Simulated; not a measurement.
Reaction (formal exchange of groups at the Al–Ge bond): `[F][GeH]([AlH2])[SiH3]` + `C#CSC` → `CSC#[C][AlH2]` + `[F][GeH2][SiH3]`

Isolated molecules relaxed with PBE0-D4/def2-TZVP; ΔE leaves out vibrations. CCSD(T)/CBS is the MP2 limit (def2-TZVPP, def2-QZVPP) plus CCSD(T) − MP2 in def2-TZVPP, frozen cores. For Ge outer-core shells are correlated without core-valence functions, which leaves a few kJ/mol of doubt a bond. Scalar relativity is left out up to krypton.

`[F][GeH]([AlH2])[SiH3]`:

```xyz
10

F     0.566    2.155   -0.664
Ge    0.632    0.586    0.142
Al   -0.957    0.641    2.059
Si    0.212   -1.014   -1.591
H     2.113    0.448    0.575
H    -1.035   -0.634    3.000
H    -1.885    1.901    2.303
H     1.170   -0.845   -2.713
H     0.360   -2.378   -1.014
H    -1.177   -0.859   -2.097
```

`C#CSC`:

```xyz
8

C     0.839   -1.995    0.699
C     0.319   -0.917    0.844
S    -0.406    0.566    1.119
C    -0.492    1.213   -0.566
H     1.298   -2.946    0.569
H     0.507    1.317   -0.987
H    -1.106    0.567   -1.191
H    -0.960    2.196   -0.486
```

`CSC#[C][AlH2]`:

Cartesian coordinates in Å:
```
C 2.120 1.026 -0.653
S 0.678 1.902 -0.004
C -0.388 0.647 0.228
C -1.209 -0.239 0.418
Al -2.474 -1.614 0.707
H 1.870 0.524 -1.586
H 2.489 0.310 0.080
H 2.878 1.788 -0.837
H -2.067 -3.104 0.361
H -3.897 -1.239 1.285
```

`[F][GeH2][SiH3]`:

Z-matrix (Å, degrees):
```
Ge
Si 1 2.384
F 1 1.751 2 106.5
H 1 1.539 2 114.3 3 -115.9
H 1 1.539 2 114.3 3 115.9
H 2 1.487 1 108.6 3 179.8
H 2 1.484 1 109.6 3 60.2
H 2 1.484 1 109.6 3 -60.7
```

| species | CCSD/CBS(def2) energy (Eh) |
| --- | --- |
| `[F][GeH]([AlH2])[SiH3]` | -2710.59650 |
| `C#CSC` | -514.22746 |
| `CSC#[C][AlH2]` | -756.85165 |
| `[F][GeH2][SiH3]` | -2467.99027 |

Work out ΔE.

ΔE = (-756.85165) + (-2467.99027) − (-2710.59650) − (-514.22746) = -0.01796 Eh = -11.3 kcal/mol. CCSD(T)/CBS gives -11.5 kcal/mol.

Largest T1 diagnostic among the species: 0.013.

Wall-clock times of runs on species here (8 to 10 atoms): PBE0-D4/def2-TZVPP single point (4 runs), 2.4 to 3.6 s each on 2 to 4 threads; PBE0-D4/def2-TZVP relaxation (4 runs), 17 to 37 s each on 2 to 4 threads; MP2/def2-QZVPP single point (4 runs), 16 to 25 s each on 2 to 4 threads; CCSD(T)/def2-TZVPP single point (4 runs), 7 s to 2.7 min each on 2 to 4 threads, plus one NVIDIA H100 GPU for one of the runs; PBE0-D4/def2-TZVP vibrational analysis (2 runs), 82 to 93 s each on 2 threads. They ran on AMD EPYC 7R13 or Arm Neoverse V1 (where recorded). Some hosts and some GPUs were shared, and the program was a development build.
